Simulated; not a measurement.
Starting geometry of a relaxation: C3H4Si2, drawn as C=[Si]1C#C[SiH2]1.

```xyz
9

C      1.6622    -1.0074     0.9237
Si     0.5165    -0.3141    -0.0707
C     -0.9557     0.5753    -1.8780
C      0.0609    -0.0423    -1.7994
Si    -1.4393     0.8742    -0.1693
H      2.5095    -1.5237     0.4939
H      1.5568    -0.9402     1.9978
H     -1.2943     2.2767     0.2479
H     -2.6164     0.1015     0.2543
```
Charge 0, spin multiplicity 1.

Level of theory: PBE0/def2-TZVP, restricted.

After 13 energy evaluations the energy has fallen by 15.7 kcal/mol and it rearranges. Against the intended bonding: Newly counted as bonds: C4–Si5 (2.40 → 2.08 Å). The end point (Cs): minimum.

Final geometry:
Distances (Å): C1–Si2 1.696, C1–H6 1.083, C1–H7 1.083, Si2–C4 1.833, Si2–Si5 2.322, C3–C4 1.265, C3–Si5 1.903, C4–Si5 2.077, Si5–H8 1.477, Si5–H9 1.477; angles (°): Si2–C1–H6 121.9, Si2–C1–H7 121.1, H6–C1–H7 117.0, C1–Si2–C4 133.3, C1–Si2–Si5 168.1, C4–Si2–Si5 58.6, C4–C3–Si5 79.1, Si2–C4–C3 136.7, Si2–C4–Si5 72.6, C3–C4–Si5 64.1, Si2–Si5–C3 85.6, Si2–Si5–C4 48.9, Si2–Si5–H8 114.9, Si2–Si5–H9 114.9, C3–Si5–C4 36.7, C3–Si5–H8 111.8, C3–Si5–H9 111.8, C4–Si5–H8 122.2, C4–Si5–H9 122.2, H8–Si5–H9 114.5.

Another start of this set ends 14.8 kcal/mol lower at this level (bonds 2 C–C, 2 C–H, 2 C–Si, 2 H–Si, 1 Si–Si; C1). Bonds are judged by distance (1.2 times the sum of covalent radii, 1.32 for bridging hydrogen, 1.5 where pieces are held stiffly; atoms across a flat four-ring of two O, N, S or halogen bridges, and doubly bridged s-block atoms, are not joined).
